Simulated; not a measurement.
Po XXVIII, configuration [Kr] 4d10 4f11. Calculated with a radial shooting solver on a logarithmic mesh with Libxc functionals: non-relativistic Kohn-Sham, PBE, spin-polarised, spherical densities, point nucleus; open shells are filled with parallel spins first (spin-orbit coupling, left out, can overturn this in heavy ions); relativity is left out, which matters for an element this heavy.

Unscreened Slater integrals over Kohn-Sham orbitals (hartree). They are taken over the spin-up orbitals.

| integral | value |
|---|---|
| F0(4f,4f) | 2.3509 |
| F2(4f,4f) | 1.2261 |
| F4(4f,4f) | 0.79510 |
| F6(4f,4f) | 0.58004 |
| F0(4f,4d) | 2.2787 |
| F2(4f,4d) | 1.1393 |
| F4(4f,4d) | 0.73959 |
| G1(4f,4d) | 1.2285 |
| G3(4f,4d) | 0.82522 |
| G5(4f,4d) | 0.59957 |
| F0(4f,4p) | 2.2652 |
| F2(4f,4p) | 1.1404 |
| G2(4f,4p) | 0.92208 |
| G4(4f,4p) | 0.66844 |
| F0(4d,4d) | 2.2439 |
| F2(4d,4d) | 1.1512 |
| F4(4d,4d) | 0.77939 |
| F0(4d,4p) | 2.2307 |
| F2(4d,4p) | 1.1522 |
| G1(4d,4p) | 1.4263 |
| G3(4d,4p) | 0.91239 |
| F0(4p,4p) | 2.2231 |
| F2(4p,4p) | 1.1692 |

Derived for the open shells (J is the average intra-shell exchange parameter used in DFT+U). 4f: F4/F2 = 0.648, F6/F2 = 0.473, J = (286 F2 + 195 F4 + 250 F6)/6435 = 0.1011 hartree.

The run behind this took 0.15 s (wall time) on one thread (processor not recorded).
